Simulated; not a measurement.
Md0.625+, configuration [Xe] 4f14 5d10 5f13 6s1.375 6p6 7s2 (fractional occupations, a model configuration).

Calculated with a radial shooting solver on a logarithmic mesh with Libxc functionals: Dirac Kohn-Sham, LDA (Slater exchange, Perdew-Wang correlation), spin-unpolarised, spherical densities, finite nucleus; open shells are shared between the two j in proportion to 2j + 1; Fermi nuclear charge, rms radius 5.89 fm (estimated from 0.836 A^(1/3) + 0.57 fm).

Energy parts (hartree):
part                       energy
total                 -35792.3686
kinetic                46378.8762
electron-nucleus      -94773.0620
Hartree                13156.0903
exchange-correlation    -554.2731

Orbitals (lengths in bohr, moments of r in powers of bohr; <r^-3> diverges for s and p1/2; r(90%) holds 90 % of the orbital's charge):
| orbital | occ. | eigenvalue (hartree) | r(90%) | <r> | <r^-3> | <1/r> |
|---|---|---|---|---|---|---|
| 1s1/2 | 2 | -5353.215 | 0.0221 | 0.01182 | - | 146.2 |
| 2s1/2 | 2 | -1037.417 | 0.0777 | 0.04868 | - | 37.86 |
| 2p1/2 | 2 | -1005.643 | 0.0666 | 0.03878 | - | 37.97 |
| 2p3/2 | 4 | -779.5647 | 0.0819 | 0.05032 | 49850 | 25.41 |
| 3s1/2 | 2 | -269.5262 | 0.189 | 0.1274 | - | 13.60 |
| 3p1/2 | 2 | -254.5453 | 0.181 | 0.1189 | - | 13.54 |
| 3p3/2 | 4 | -201.2015 | 0.209 | 0.1395 | 12890 | 10.20 |
| 3d3/2 | 4 | -177.5016 | 0.186 | 0.1196 | 2317 | 10.11 |
| 3d5/2 | 6 | -167.3241 | 0.194 | 0.1255 | 1678 | 9.508 |
| 4s1/2 | 2 | -72.32494 | 0.394 | 0.2747 | - | 5.837 |
| 4p1/2 | 2 | -65.29494 | 0.394 | 0.2713 | - | 5.737 |
| 4p3/2 | 4 | -50.74070 | 0.448 | 0.3106 | 3579 | 4.589 |
| 4d3/2 | 4 | -39.60974 | 0.449 | 0.3038 | 616.7 | 4.420 |
| 4d5/2 | 6 | -37.04022 | 0.465 | 0.3150 | 432.8 | 4.207 |
| 4f5/2 | 6 | -22.35530 | 0.456 | 0.2971 | 112.9 | 3.973 |
| 4f7/2 | 8 | -21.63706 | 0.463 | 0.3024 | 104.2 | 3.893 |
| 5s1/2 | 2 | -16.86798 | 0.785 | 0.5565 | - | 2.661 |
| 5p1/2 | 2 | -13.92976 | 0.813 | 0.5720 | - | 2.552 |
| 5p3/2 | 4 | -10.10441 | 0.930 | 0.6546 | 933.5 | 2.107 |
| 5d3/2 | 4 | -5.79936 | 1.04 | 0.7139 | 138.3 | 1.888 |
| 5d5/2 | 6 | -5.23616 | 1.08 | 0.7421 | 94.91 | 1.800 |
| 5f5/2 | 5.57143 | -0.52115 | 1.68 | 1.049 | 13.38 | 1.279 |
| 5f7/2 | 7.42857 | -0.44059 | 1.76 | 1.089 | 11.87 | 1.236 |
| 6s1/2 | 1.375 | -2.53897 | 1.75 | 1.227 | - | 1.103 |
| 6p1/2 | 2 | -1.65543 | 1.97 | 1.362 | - | 0.9805 |
| 6p3/2 | 4 | -1.06482 | 2.40 | 1.646 | 131.8 | 0.7852 |
| 7s1/2 | 2 | -0.31678 | 4.94 | 3.394 | - | 0.3694 |

The highest occupied level is 7s1/2 at -8.620 eV. The electron density at the nucleus is 1.322e+07 e/bohr^3. The density falls to 0.001 e/bohr^3 at r = 4.74 bohr. Summed over all electrons, <r^2> = 76.29 bohr^2, which gives a Langevin (diamagnetic) susceptibility term of -60.4 x 10^-6 cm^3/mol.

The calculation behind this took 0.22 s of wall time on one thread (processor not recorded).
